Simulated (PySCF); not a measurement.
Computed XPS line lists of a few unrelated compounds.

Computed with delta-SCF UKS SCAN, pcX-2 on the ionised atom, pcseg-1 elsewhere, spin-free X2C in PySCF 2.14.0. Geometries: PBE0-D3(BJ)/def2-SVP; isolated species, one conformer each.

Line lists (1s up to Mg, 2p3/2 beyond, nothing for Se; areas count atoms within a level, one atom standing for each set equivalent by bonding):
1. C 1s: 292.27 (area 1), 292.31 (area 1) eV; N 1s: 404.54 eV; O 1s: 538.02 eV; Si 2p3/2: 107.35 eV
2. C 1s: 285.28 (area 1), 285.82 (area 1) eV
3. C 1s: 290.38 eV; Si 2p3/2: 106.85 eV; Cl 2p3/2: 205.31 eV

Structures:
A. `C(C)[Se-]`
B. `C=N[SiH2]OC`
C. `C[Si](Cl)(C)[Si](C)(Cl)C`

Question: Which list belongs to which compound?

Answer: 
- 1 = B: no other candidate has this set of levels. C 1s: 292.27 C=N carbon, 292.31 methoxy carbon; N 1s: 404.54 C=N nitrogen; O 1s: 538.02 silyl ether oxygen; Si 2p3/2: 107.35 oxygen-bound silicon.
- 2 = A: no other candidate has this set of levels. C 1s: 285.28 sp3 carbon bound to selenium, 285.82 methyl carbon.
- 3 = C: no other candidate has this set of levels. C 1s: 290.38 Si-methyl carbon (×4); Si 2p3/2: 106.85 chlorine-bound silicon (×2); Cl 2p3/2: 205.31 silicon-bound chlorine (×2).

For 2p shells one spin-free hole was relaxed; a mean-field spin–orbit operator and the ground-state splitting of the three 2p orbitals were then diagonalised within the shell. The shell's mean is (2 × 2p3/2 + 2p1/2)/3, and the degeneracies 2j + 1 give areas of 2:1.

Cost: 3 timed runs behind this (inputs of 8 to 20 atoms) took 6.1 s to 1.7 min of wall time each, on one thread (processor not recorded).
